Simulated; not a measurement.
Family: cubic cages (RGeO1.5)8. All species are isolated molecules in the gas phase. Each species was relaxed from one start; no search for lower structures was made at this level. Multiplicities of some members were assumed.

Computed with PBE-D3(BJ)/def2-SVP.

```csv
species,HOMO (eV),dipole moment (D),vertical ionisation energy (Delta-SCF) (eV),LUMO (eV)
R = H ((HGeO1.5)8 cube),-6.95,…,8.88,-1.76
R = F,-8.71,0.00,…,-4.49
R = Cl,-8.07,0.00,9.62,…
R = OH,-7.41,–,…,-2.90
R = CH3,…,…,…,-1.08
R = C2H5 ((C2H5GeO1.5)8 cube),-6.23,–,7.96,-1.22
R = CH2=CH ((CH2=CHGeO1.5)8 cube),-6.53,0.69,…,-1.56
R = CF3,-8.02,0.00,…,-2.94
R = OCH3 ((OCH3GeO1.5)8 cube),-6.67,–,8.15,…
R = SiH3,-6.54,0.00,8.16,-1.56
R = NH2 ((NH2GeO1.5)8 cube),-5.98,–,7.56,-1.76
```

Q: Fill in the missing entries.

A: 
- R = H ((HGeO1.5)8 cube), dipole moment (D): 0.00
- R = F, vertical ionisation energy (Delta-SCF) (eV): 10.69
- R = Cl, LUMO (eV): -3.93
- R = OH, vertical ionisation energy (Delta-SCF) (eV): 9.16
- R = CH3, HOMO (eV): -6.36
- R = CH3, dipole moment (D): 0.00
- R = CH3, vertical ionisation energy (Delta-SCF) (eV): 8.13
- R = CH2=CH ((CH2=CHGeO1.5)8 cube), vertical ionisation energy (Delta-SCF) (eV): 8.01
- R = CF3, vertical ionisation energy (Delta-SCF) (eV): 9.64
- R = OCH3 ((OCH3GeO1.5)8 cube), LUMO (eV): -2.81
